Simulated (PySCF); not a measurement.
**How methods differ on the ionisation energy of Bk⁵¹⁺**

Bk⁵¹⁺ [Kr] 4d10 (1S) → Bk⁵²⁺ [Kr] 4d9 (2D), as a difference of total energies. Computed with PySCF 2.14 in an even-tempered Gaussian basis (18 s from 6.9 bohr⁻², ratio 2.5; 14 p from 9 bohr⁻², ratio 2.5; 9 d from 9 bohr⁻², ratio 2.5; 4 f from 44 bohr⁻², ratio 2.7; 3 g from 66 bohr⁻², ratio 2.7), with scalar relativity by spin-free X2C-1e. Correlated levels: outer shells: [Ar] 3d10 frozen; virtual orbitals above 40 to 60 times the deepest correlated orbital energy dropped. The calculations carry no spin-orbit coupling.

```tsv
method	ionisation energy (eV)
UHF	3110.9
LDA	3110.5
PBE	3110.5
PBE0	3111.2
r2SCAN	3111.9
MP2 (outer shells)	3111.4
SCS-MP2 (outer shells)	3111.3
```

A first-order spin-orbit estimate (lowest level to lowest level, LS coupling) adds -28.288 eV.

Breit and QED terms and the two-electron picture change are absent.

For comparison: 3080 ± 4 eV (theoretical estimate listed by NIST; NIST Atomic Spectra Database, ionization energies).
